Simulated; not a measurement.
A nudged elastic band was laid between two geometries of CH5Ga + ClH (9 atoms, charge 0, multiplicity 1).

Method: RKS PBE0-D4/def2-SVP.

```
movable images  : 5
climbing image  : yes
spring          : 5.0 eV/Å²
optimiser       : quadratic models (default)
start path      : through a guess of the saddle point
force threshold : 0.05 eV/Å
iteration limit : 60
end points      : relaxed
```

Image 0:

```xyz
9
Properties=species:S:1:pos:R:3
Ga 0.002 0.030 0.249
C 0.036 0.294 2.212
H -0.909 -0.005 2.694
H 0.873 -0.235 2.693
H 0.174 1.367 2.426
H 1.359 -0.089 -0.541
H -1.347 0.237 -0.538
Cl -0.331 -2.729 0.605
H -0.362 -2.570 1.884
```

Image 6:

```xyz
9
Properties=species:S:1:pos:R:3
Ga -0.076 -0.589 -0.375
C -0.021 -0.100 2.645
H -0.907 0.118 3.255
H 0.877 -0.134 3.276
H 0.103 0.708 1.907
H 1.402 -0.105 -0.483
H -1.404 0.220 -0.485
Cl -0.325 -2.737 -0.222
H -0.153 -1.083 2.167
```

Which bonds break or form, and what moves?

Bonds broken: Ga1–C2, Cl8–H9. Bonds formed: C2–H9. CH5Ga + ClH becomes CH4 + ClGaH2.

What energy profile does the band end with?

The forces met the threshold. The highest image is number 2 of 0 to 6, 0.32 eV above the first end and 1.73 eV above the last; the last end lies 1.41 eV below the first. A vibrational analysis at the climbing image gives one clearly imaginary mode, 794i cm⁻¹: a first-order saddle point. The orbitals stay closed-shell, which can raise the energy where a bond breaks towards radicals; this wasn't checked here.

```json
{"image": "0", "path coordinate (Å)": "0.00", "energy (eV)": "0.00", "Ga1–C2 (Å)": "1.98", "Cl8–H9 (Å)": "1.29", "C2–H9 (Å)": "2.91"}
{"image": "1", "path coordinate (Å)": "0.74", "energy (eV)": "0.07", "Ga1–C2 (Å)": "1.99", "Cl8–H9 (Å)": "1.30", "C2–H9 (Å)": "2.20"}
{"image": "2", "path coordinate (Å)": "1.47", "energy (eV)": "0.32", "Ga1–C2 (Å)": "2.10", "Cl8–H9 (Å)": "1.48", "C2–H9 (Å)": "1.56"}
{"image": "3", "path coordinate (Å)": "1.97", "energy (eV)": "-0.45", "Ga1–C2 (Å)": "2.31", "Cl8–H9 (Å)": "1.90", "C2–H9 (Å)": "1.19"}
{"image": "4", "path coordinate (Å)": "2.46", "energy (eV)": "-1.20", "Ga1–C2 (Å)": "2.62", "Cl8–H9 (Å)": "2.27", "C2–H9 (Å)": "1.11"}
{"image": "5", "path coordinate (Å)": "2.96", "energy (eV)": "-1.39", "Ga1–C2 (Å)": "2.88", "Cl8–H9 (Å)": "2.65", "C2–H9 (Å)": "1.10"}
{"image": "6", "path coordinate (Å)": "3.45", "energy (eV)": "-1.41", "Ga1–C2 (Å)": "3.06", "Cl8–H9 (Å)": "2.91", "C2–H9 (Å)": "1.10"}
```

What is the geometry of the highest image?


```xyz
9
Properties=species:S:1:pos:R:3:forces:R:3
Ga -0.050 -0.191 0.153 0.00 -0.01 0.01
C -0.032 -0.028 2.244 0.00 0.00 0.00
H -1.016 -0.037 2.733 0.00 0.00 0.00
H 0.712 -0.513 2.897 0.00 0.00 0.00
H 0.298 1.027 2.193 0.00 0.00 0.00
H 1.373 -0.061 -0.467 0.01 0.00 0.00
H -1.439 0.198 -0.435 0.00 0.00 0.00
Cl -0.241 -2.644 0.752 0.00 0.00 -0.01
H -0.110 -1.454 1.615 0.00 0.01 0.00
```

What are the harmonic wavenumbers there?

794i, 39, 216, 346, 390, 424, 492, 604, 685, 737, 842, 900, 1219, 1402, 1428, 1507, 2018, 2030, 3035, 3120, 3182 cm⁻¹.

The band took 11 iterations and about 7 core-minutes.

Time of the run: 4.1 min on 2 threads of Arm Neoverse N1, on a shared host, peak memory 0.21 GiB.
